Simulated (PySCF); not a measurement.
CH₃OS, charge -1, singlet, at a GFN2-xTB geometry (a state made from the parent by changing its charge) (in this run its highest filled SCF level lies above zero, so its values depend strongly on the basis, on diffuse functions most of all); SVWN5/STO-3G run with PySCF.

PySCF was given this input:
```python
from pyscf import gto, scf, dft

mol = gto.M(
    atom='''
C    -1.428612    0.330961    0.086486
S     0.217710   -0.492669   -0.169667
O     1.290266    0.557391    0.224898
H    -1.540656    0.620627    1.130924
H    -2.188464   -0.397162   -0.187455
H    -1.504687    1.214335   -0.546896
''',
    basis='sto-3g',
    charge=-1,
    spin=0,
    verbose=4,
)

mf = dft.RKS(mol)
mf.xc = 'lda,vwn'
mf.kernel()
```

What the program printed (banner, timings and long lists left out):

```
PySCF version 2.14.0

[INPUT] verbose = 4
[INPUT] num. atoms = 6
[INPUT] num. electrons = 34
[INPUT] charge = -1
[INPUT] spin (= nelec alpha-beta = 2S) = 0
[INPUT] symmetry False subgroup None
[INPUT] Mole.unit = angstrom
[INPUT] Symbol           X                Y                Z      unit          X                Y                Z       unit  Magmom
[INPUT]  1 C     -1.428612000000   0.330961000000   0.086486000000 AA   -2.699685418267   0.625425647912   0.163434853609 Bohr   0.0
[INPUT]  2 S      0.217710000000  -0.492669000000  -0.169667000000 AA    0.411412274579  -0.931009480063  -0.320624162377 Bohr   0.0
[INPUT]  3 O      1.290266000000   0.557391000000   0.224898000000 AA    2.438249367838   1.053316334297   0.424995625962 Bohr   0.0
[INPUT]  4 H     -1.540656000000   0.620627000000   1.130924000000 AA   -2.911417892168   1.172815055510   2.137136627698 Bohr   0.0
[INPUT]  5 H     -2.188464000000  -0.397162000000  -0.187455000000 AA   -4.135597593470  -0.750527407085  -0.354238610680 Bohr   0.0
[INPUT]  6 H     -1.504687000000   1.214335000000  -0.546896000000 AA   -2.843446333193   2.294760573474  -1.033483658620 Bohr   0.0

nuclear repulsion = 104.341570374041
number of shells = 14
number of NR pGTOs = 66
number of NR cGTOs = 22
basis = sto-3g
ecp = {}

******** <class 'pyscf.dft.rks.RKS'> ********
method = RKS
initial guess = minao
damping factor = 0
level_shift factor = 0
DIIS = <class 'pyscf.scf.diis.CDIIS'>
diis_start_cycle = 1
diis_space = 8
diis_damp = 0
SCF conv_tol = 1e-09
SCF conv_tol_grad = None
SCF max_cycles = 50
direct_scf = True
direct_scf_tol = 1e-13
XC library pyscf.dft.libxc version 7.1.2
    S. Lehtola, C. Steigemann, M. J. T. Oliveira, and M. A. L. Marques,  SoftwareX 7, 1–5 (2018)
XC functionals = lda,vwn
    P. A. M. Dirac,  Math. Proc. Cambridge Philos. Soc. 26, 376 (1930)
    F. Bloch,  Z. Phys. 57, 545 (1929)
    S. H. Vosko, L. Wilk, and M. Nusair,  Can. J. Phys. 58, 1200 (1980)
radial grids:
    Treutler-Ahlrichs [JCP 102, 346 (1995); DOI:10.1063/1.469408] (M4) radial grids

becke partition: Becke, JCP 88, 2547 (1988); DOI:10.1063/1.454033
pruning grids: <function nwchem_prune>
grids dens level: 3
symmetrized grids: False
atomic radii adjust function: <function treutler_atomic_radii_adjust>
small_rho_cutoff = 0
Set gradient conv threshold to 3.16228e-05
Initial guess from minao.
tot grids = 76504
init E= -505.004122545504
  HOMO = -0.170635126753321  LUMO = 0.0828633440895744  gap/eV = 6.89804
cycle= 1 E= -504.586631294262  delta_E= 0.417  |g|= 0.588  |ddm|=  3.3
  HOMO = 0.587945902881584  LUMO = 0.602063380031682  gap/eV = 0.38416
cycle= 2 E= -498.102147187106  delta_E= 6.48  |g|= 2.98  |ddm|= 8.04
  HOMO = 0.407507571226142  LUMO = 0.570426457201111  gap/eV = 4.43325
cycle= 3 E= -504.721048323544  delta_E= -6.62  |g|= 0.404  |ddm|= 7.73
  HOMO = 0.406588254205583  LUMO = 0.535367078011589  gap/eV = 3.50425
cycle= 4 E= -504.774498937468  delta_E= -0.0535  |g|= 0.0865  |ddm|= 0.643
  HOMO = 0.417924356051216  LUMO = 0.539039235051792  gap/eV = 3.29570
cycle= 5 E= -504.775126895758  delta_E= -0.000628  |g|= 0.0761  |ddm|= 0.159
  HOMO = 0.423704675595695  LUMO = 0.538284065217188  gap/eV = 3.11786
cycle= 6 E= -504.777019779694  delta_E= -0.00189  |g|= 0.0365  |ddm|= 0.094
  HOMO = 0.429859050064416  LUMO = 0.539129741462011  gap/eV = 2.97341
cycle= 7 E= -504.777560496579  delta_E= -0.000541  |g|= 0.00286  |ddm|= 0.073
  HOMO = 0.429788648010113  LUMO = 0.538976268524411  gap/eV = 2.97115
cycle= 8 E= -504.777562710873  delta_E= -2.21e-06  |g|= 0.0014  |ddm|= 0.00355
  HOMO = 0.430051561492082  LUMO = 0.539025750052565  gap/eV = 2.96534
cycle= 9 E= -504.777563564415  delta_E= -8.54e-07  |g|= 8.46e-05  |ddm|= 0.00343
  HOMO = 0.43004092996313  LUMO = 0.539025306456318  gap/eV = 2.96562
cycle= 10 E= -504.777563567247  delta_E= -2.83e-09  |g|= 2.96e-06  |ddm|= 0.000174
  HOMO = 0.430040739757603  LUMO = 0.539025412919986  gap/eV = 2.96562
cycle= 11 E= -504.77756356725  delta_E= -3.41e-12  |g|= 4.74e-07  |ddm|= 8.51e-06
  HOMO = 0.430040941421736  LUMO = 0.539025360396524  gap/eV = 2.96562
Extra cycle  E= -504.77756356725  delta_E= 4.55e-13  |g|= 1.59e-06  |ddm|= 4.15e-06
converged SCF energy = -504.77756356725
```
